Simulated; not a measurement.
`C[CH2][GeH2][CH3]` and `[CH3][GeH2][CH2]Cl` differ in one atom or group.

PBE0-D4/def2-TZVP geometries, multiplicity 1. Each molecule was computed in one conformer, which needn't be the lowest.

Scalar relativity is left out up to krypton.

| property | `C[CH2][GeH2][CH3]` |
| --- | --- |
| size of the dipole moment (ωB97M-V/def2-TZVPP) / D | 0.72 |
| LUMO energy (ωB97M-V/def2-TZVPP) / eV | 2.44 |
| HOMO–LUMO gap (PBE0/def2-TZVPP) / eV | 9.00 |
| HOMO–LUMO gap (PBE/def2-TZVPP) / eV | 7.00 |
| size of the dipole moment (B3LYP/def2-TZVPP) / D | 0.75 |
| size of the dipole moment (PBE/def2-TZVPP) / D | 0.78 |

Q: Give the same properties after the change, and the shifts. (An estimate is asked.)

A: Computed: 
```json
{"property": "size of the dipole moment (ωB97M-V/def2-TZVPP) / D", "`[CH3][GeH2][CH2]Cl`": "1.57", "shift": "0.85"}
{"property": "LUMO energy (ωB97M-V/def2-TZVPP) / eV", "`[CH3][GeH2][CH2]Cl`": "2.26", "shift": "-0.18"}
{"property": "HOMO–LUMO gap (PBE0/def2-TZVPP) / eV", "`[CH3][GeH2][CH2]Cl`": "8.29", "shift": "-0.71"}
{"property": "HOMO–LUMO gap (PBE/def2-TZVPP) / eV", "`[CH3][GeH2][CH2]Cl`": "5.98", "shift": "-1.02"}
{"property": "size of the dipole moment (B3LYP/def2-TZVPP) / D", "`[CH3][GeH2][CH2]Cl`": "1.55", "shift": "0.80"}
{"property": "size of the dipole moment (PBE/def2-TZVPP) / D", "`[CH3][GeH2][CH2]Cl`": "1.47", "shift": "0.69"}
```

With PBE0 the HOMO rises by 0.16 eV and the LUMO falls by 0.55 eV, so the gap narrows by about 0.71 eV. PBE moves the HOMO by 0.24 eV and ωB97M-V by 0.14 eV. Dipoles are sizes alone; their direction can turn.

B3LYP here is the variant with VWN-RPA as its local correlation; programs differ in this.

Positive LUMOs are unbound, so they and the gaps depend on the basis.

Wall times of runs on species here (11 to 14 atoms): PBE0-D4/def2-TZVPP single point (2 runs), 2.4 to 5.5 s each; B97M-V/def2-TZVPP single point, 7 s; wB97M-V/def2-TZVPP single point (2 runs), 9 to 14 s each; PBE0-D4/def2-TZVP relaxation (2 runs), 13 to 30 s each; PBE0-D4/def2-TZVP vibrational analysis, 2.5 min. They ran on 4 threads of Arm Neoverse V1 (where recorded). Some hosts were shared, so the times are rough. The program was a development build.
